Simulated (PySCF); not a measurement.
## Field gradients at the hydrogen positions

Species: C₅H₁₁F₃Si₂.
Structure used (GFN2-xTB), in Å, numbered top down from 1:
```xyz
21
C5H11F3Si2 angstrom
F      1.863   -1.442    0.355
C      2.868   -0.713   -0.231
C      2.356    0.315   -1.185
C      1.098    0.475   -1.572
Si    -0.431   -0.520   -1.069
C     -0.956   -0.031    0.701
Si    -2.660   -0.727    1.215
C     -0.940    1.464    0.830
F     -1.824    2.050   -0.024
F     -1.321    1.879    2.072
H      3.431   -0.240    0.583
H      3.520   -1.431   -0.746
H      3.150    0.952   -1.559
H      0.911    1.277   -2.274
H     -0.229   -1.964   -1.133
H     -1.482   -0.111   -2.010
H     -0.210   -0.408    1.402
H     -2.567   -2.183    1.103
H     -2.947   -0.340    2.596
H     -3.684   -0.209    0.310
H      0.043    1.924    0.633
```

Level: PBE0/pcSseg-1 (PySCF, non-relativistic); Q(2H) = 0.00286 b; rigid geometry, the same for H and D, with no vibrational averaging.

Problem. Rank these positions by the coupling χzz of a deuteron there, largest first.
A. H11 (methylene hydrogen)
B. H17 (methine hydrogen)
C. H14 (vinylic hydrogen)
D. H13 (vinylic hydrogen)
E. H21 (methine hydrogen)
F. H18 (Si–H hydrogen)

Solution. C (220 kHz), D (214 kHz), B (209 kHz), A (190 kHz), E (178 kHz), F (110 kHz).

Problem. Tabulate Vzz, the asymmetry η and χzz = 234.96 MHz × Q × Vzz for every hydrogen position.

Solution. 
```csv
atom,bonded to,bond length (Å),Vzz (au),η,χzz (kHz)
H11,C2,1.097,0.2831,0.09,190
H12,C2,1.098,0.2834,0.09,190
H13,C3,1.085,0.3178,0.06,214
H14,C4,1.083,0.3268,0.04,220
H15,Si5,1.460,0.1655,0.03,111
H16,Si5,1.468,0.1580,0.03,106
H17,C6,1.091,0.3110,0.06,209
H18,Si7,1.463,0.1631,0.01,110
H19,Si7,1.462,0.1635,0.01,110
H20,Si7,1.461,0.1641,0.02,110
H21,C8,1.103,0.2644,0.04,178
```

Problem. Average by the element that carries the hydrogen.

Solution. on C: 200 kHz over 6 positions, mean bond length 1.093 Å; on Si: 109 kHz over 5 positions, mean bond length 1.463 Å.

Problem. How does χzz go with the bond length over the 6 C–H bonds?

Solution. A straight-line fit has a slope of -20.1 kHz for each 0.01 Å, with a correlation coefficient of -0.99, over lengths from 1.083 to 1.103 Å. The longer bonds have the smaller couplings here.

Isolated species at its GFN2-xTB geometry (one conformer only). GFN2-xTB bond lengths can be off by several hundredths of an ångström, more for odd bonds, and the gradients follow them. These gradients aren't converged with respect to the basis.

Time and hardware: the PBE0/pcSseg-1 NMR shielding run behind this (21 atoms in its input) took 1.8 min (wall time) on one thread of Arm Neoverse N1, with a peak memory of 1.1 GiB. The host was shared with other jobs, which can slow a run.
